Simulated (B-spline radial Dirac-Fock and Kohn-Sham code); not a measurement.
Md³⁺ 4f5/2: cross section and angular parameters

System: mendelevium as Md³⁺, 1s2 2s2 2p6 3s2 3p6 3d10 4s2 4p6 4d10 4f14 5s2 5p6 5d10 5f12 6s2 6p6; threshold 660.8 eV (orbital energy of the model). Model: Dirac-Hartree-Slater photoionisation with a Latter tail; cross sections with all multipoles, angular parameters from the dipole term and its interference with E2. Program: a radial finite-basis atomic code.

For linearly polarised light dσ/dΩ = σ/(4π) [1 + β P₂(cos θ) + (δ + γ cos²θ) sin θ cos φ], with θ from the polarisation vector and φ the angle between the beam and the projection of the electron momentum on the plane normal to the polarisation.

```csv
hν (eV),σ (kb),β,γ,δ
676,69.0,0.510,0.160,-0.010
1020,1110,0.410,-0.055,-0.003
1050,1050,0.434,-0.059,-0.002
1480,494,0.742,-0.064,0.025
1640,381,0.817,-0.046,0.035
1760,316,0.863,-0.027,0.042
2640,98.7,1.036,0.170,0.087
2680,94.3,1.040,0.180,0.089
4910,13.0,1.072,0.720,0.172
6050,6.24,1.041,0.949,0.210
6740,4.22,1.020,1.072,0.233
7760,2.50,0.988,1.236,0.265
8047.8,2.18,0.978,1.278,0.274
9590,1.12,0.931,1.483,0.322
9650,?,?,?,?
10100,0.914,0.915,1.544,0.337
11500,0.550,0.876,1.695,0.379
12000,0.464,0.863,1.745,0.393
15000,0.189,0.791,1.998,0.478
```

Question: Give the values at 9650 eV.

Answer: σ = 1.09 kb, β = 0.929, γ = 1.491, δ = 0.324.

Values without a named source are computed, but for edge energies of neutral atoms, which are taken from tables.
